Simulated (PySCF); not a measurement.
# A survey of ²⁹Si NMR shifts

Method: geometry from GFN2-xTB, NMR shieldings at PBE0/pcSseg-1/GIAO, in PySCF 2.14 (averaged over atoms made equivalent by symmetry, fast rotation or ring inversion, isolated molecule, single conformer, relativity neglected).

Shieldings were converted by a linear fit to measured shifts: ²⁹Si: δ = 279.94 − 0.822σ (rms 8.9 ppm, 72 shifts, 25.8 ppm with the 6 outliers that the fit left out vs TMS, solution or neat liquid). Occasional misses reach two or three times the rms, and more in compound classes unlike the fitted ones.

**Question.** Give the ²⁹Si shifts of `CS[Si@](N)(C#N)[SiH2][SiH2]C#N`.

**Answer.** 
| compound | environment | δ (ppm) |
| --- | --- | --- |
| [CH3:1][S:2][Si@:3]([NH2:4])([C:5]#[N:6])[SiH2:7][SiH2:8][C:9]#[N:10] | Si3: silicon bonded to C, N, S, Si | -20.8 |
| [CH3:1][S:2][Si@:3]([NH2:4])([C:5]#[N:6])[SiH2:7][SiH2:8][C:9]#[N:10] | Si8: silicon bonded to C, Si, 2 H | -92.3 |
| [CH3:1][S:2][Si@:3]([NH2:4])([C:5]#[N:6])[SiH2:7][SiH2:8][C:9]#[N:10] | Si7: silicon bonded to 2 Si, 2 H | -111.2 |

**Question.** Order these by ²⁹Si shift, lowest first.
A. C[C@@H]1CCN([SiH](P)P)C1
B. O=C([SiH2]O)C(F)(F)F
C. C/N=C/[C@@H]1CN[SiH2]C1

**Answer.** B (-45.8 ppm, silicon bonded to C, O, 2 H), C (-30.3 ppm, silicon bonded to C, N, 2 H, in a 5-membered ring), A (-20.2 ppm, silicon bonded to N, 2 P, H).

Time and hardware: 4 timed runs behind this (PBE0/pcSseg-1 NMR shielding; inputs of 11 to 24 atoms) took 60 s to 1.9 min of wall time each, on one thread of Arm Neoverse N1 or Arm Neoverse V1 (where recorded). Some hosts were shared with other jobs.
